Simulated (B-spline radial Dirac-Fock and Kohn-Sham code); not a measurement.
# How the binding energies of No⁷⁹⁺ add up

System: No⁷⁹⁺ in the configuration 1s2 2s2 2p6 3s2 3p6 3d5; nuclear rms radius 5.8989 fm (A = 259).

Input of the calculation (task.json; shells as n, l, electrons):

```json
{"items": [{
  "Z": 102,
  "q": 79,
  "cfg": [[1, 0, 2], [2, 0, 2], [2, 1, 6], [3, 0, 2], [3, 1, 6], [3, 2, 5]],
  "A": 259,
  "rrms": 5.8989,
  "do": ["binding"]
}]}
```

Launch: `python xray_run.py task.json out`

These are calculated numbers from an atomic code on a B-spline grid; the model is multi-electron Dirac-Fock with separately optimised hole states, Breit and Lamb-shift corrections added in first order. The model has no electron correlation. Energies are counted from the vacuum level.

All terms are in eV, carry their sign (relaxation lowers the binding energy) and add up to the binding energy; ⟨r⟩ is the mean radius of the orbital in the initial state.

| subshell | −ε (Koopmans) | relaxation | Breit | QED | binding energy | ⟨r⟩ (bohr) |
| --- | --- | --- | --- | --- | --- | --- |
| 1s | 157014.8 | -54.98 | -691.21 | -372.89 | 155895.7 | 0.012 |
| 2s | 35900.3 | -16.01 | -91.64 | -67.22 | 35725.4 | 0.048 |
| 2p1/2 | 34984.9 | -20.95 | -150.03 | -9.60 | 34804.3 | 0.038 |
| 2p3/2 | 28423.5 | -14.85 | -71.50 | -10.07 | 28327.1 | 0.049 |
| 3s | 13597.6 | -2.34 | -22.09 | -17.08 | 13556.1 | 0.121 |
| 3p1/2 | 13208.0 | -3.05 | -35.70 | -3.21 | 13166.1 | 0.112 |
| 3p3/2 | 11507.5 | -2.00 | -16.78 | -3.37 | 11485.4 | 0.131 |
| 3d | 10816.7 | -2.74 | -11.63 | 0.17 | 10802.5 | 0.116 |

For the deepest level, K (1s), the Breit terms make up -0.443 % of the binding energy, QED -0.239 % and orbital relaxation -0.035 %.

Spin-orbit splittings: 2p 6477.1 eV, 3p 1680.7 eV.

Going to the tabulated ground configuration of the next ion removes an electron from M4,5 (3d), computed at 10802.5 eV. NIST lists 10660 ± 140 eV as the ionisation energy of this species (theoretical), -142.51 eV from the computed value. Where a p, d or f shell is open in either ion the computed value averages over both j values and all terms, while the table refers to the lowest levels; that difference holds spin-orbit splitting (largest in heavy or highly charged ions), term energies where several electrons share open shells, and correlation, and it can reach 10 % or more.
